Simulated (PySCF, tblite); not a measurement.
Isomers of C8H8O. Calculated harmonic vibrations of the isolated species, GFN2-xTB (tblite), most abundant isotopes, no scaling. This tight-binding method is rough: wavenumbers can miss measured ones by several per cent, in bad cases by 10 to 20. One conformer each.

Electronic energies: PBE0/pcSseg-1 single points on the GFN2-xTB geometries (PySCF, gas phase).

```json
{"SMILES": "C=C/C(C=O)=C\\C#CC", "electronic energy, lowest = 0 (kcal/mol)": "46.8"}
{"SMILES": "Cc1cccc(=O)cc1", "electronic energy, lowest = 0 (kcal/mol)": "0.0"}
{"SMILES": "O[C@@]12[C@H]3C=C[C@@H]1[C@@H]2C=C3", "electronic energy, lowest = 0 (kcal/mol)": "29.2"}
{"SMILES": "C=C1C=C/C1=C\\C(C)=O", "electronic energy, lowest = 0 (kcal/mol)": "36.8"}
{"SMILES": "COC1c2ccccc21", "electronic energy, lowest = 0 (kcal/mol)": "47.7"}
```

Q: How do GFN2-xTB zero-point energies change the relative energies?

A: 
```
                             SMILES  ZPE (kcal/mol)  of it from modes above 1550 cm⁻¹  electronic (kcal/mol)  with ZPE, lowest = 0 (kcal/mol)  lowest mode (cm⁻¹)  rings
                     Cc1cccc(=O)cc1            83.9                              41.7                    0.0                              0.0                  33      1
O[C@@]12[C@H]3C=C[C@@H]1[C@@H]2C=C3            84.5                              40.6                   29.2                             29.9                 222      3
                C=C1C=C/C1=C\C(C)=O            81.9                              42.8                   36.8                             34.8                  49      1
                  C=C/C(C=O)=C\C#CC            80.4                              44.9                   46.8                             43.4                  10      0
                      COC1c2ccccc21            83.4                              39.2                   47.7                             47.2                  53      2
```

The zero-point energies span 4.1 kcal/mol, from `C=C/C(C=O)=C\C#CC` to `O[C@@]12[C@H]3C=C[C@@H]1[C@@H]2C=C3`. The order is unchanged.

Q: And how do the electronic energies of GFN2-xTB itself compare?

A: `Cc1cccc(=O)cc1` 0.0; `O[C@@]12[C@H]3C=C[C@@H]1[C@@H]2C=C3` 2.1; `C=C1C=C/C1=C\C(C)=O` 34.6; `C=C/C(C=O)=C\C#CC` 43.4; `COC1c2ccccc21` 29.8 kcal/mol, lowest = 0. Against the energies above, taken from the same isomer `Cc1cccc(=O)cc1`, the largest difference is 27.1 kcal/mol.

Q: What do entropy and thermal enthalpy add at 298.15 K and 1 bar (rigid rotor, harmonic oscillator, one conformer each)?

A: 
```csv
SMILES,point group,symmetry number,S (cal/(mol K)),H − H(0) (kcal/mol),ZPE + H − H(0) − TS (kcal/mol)
Cc1cccc(=O)cc1,Cs,1,90.5,5.83,62.7
O[C@@]12[C@H]3C=C[C@@H]1[C@@H]2C=C3,C1,1,80.5,4.86,65.4
COC1c2ccccc21,C1,1,88.9,5.68,62.6
```

Not tabulated: `C=C1C=C/C1=C\C(C)=O` (point group not settled); `C=C/C(C=O)=C\C#CC` (lowest mode only 10 cm⁻¹).

Wall times with 17 atoms in the input, where recorded: PBE0/pcSseg-1 NMR shielding in PySCF (5 runs), 20 s to 2.4 min each. They ran on one thread of Intel Xeon 6975P-C or Intel Xeon at 2.5 GHz (where recorded). Some hosts were shared with other jobs, which can slow a run.
